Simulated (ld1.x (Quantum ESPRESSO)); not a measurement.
# plutonium: TM pseudisation with LDA (PZ), fully relativistic reference atom.

Pu (Z = 94), norm-conserving Troullier–Martins (Kleinman–Bylander form), made with ld1.x (Quantum ESPRESSO) 7.5 (LDA (PZ), fully relativistic). Core [Xe] 4f14 5d10, reference 5f6 6s2 6p6 6d0 7s0 7p0 (charge +2). Waves: 6p (bound): rc 3.10 bohr; 6d (bound, empty): rc 2.25 bohr; 5f (bound): rc 1.40 bohr; 6s (bound): rc 1.80 bohr. Local part: the s channel. Core correction: none.

Open shells are filled in proportion to 2j + 1 (rel_dist='average').

(1) Tests: 5f6 6s2 6p6 6d0 7s2 7p0; 5f6 6s2 6p6 6d0 7s1 7p0; 5f5 6s2 6p6 6d0 7s0 7p0; 5f6 6s2 6p6 6d0 7s1 7p1; 5f6 6s1 6p6 6d0 7s2 7p0; 5f7 6s2 6p6 6d0 7s0 7p0; 5f6 6s2 6p6 6d0 7s0 7p1. Which has the largest error in its energy relative to the reference configuration, and how large is it?

An occupied level of the Bessel-basis test differs from the generator's by 0.87 Ry, so cutoffs and ghosts were not judged.

Results:

(1) 5f6 6s1 6p6 6d0 7s2 7p0, with +760 meV (all-electron minus pseudo) on +35.54 eV.

Time and hardware: the run behind this took 3.6 s on one thread (processor not recorded).
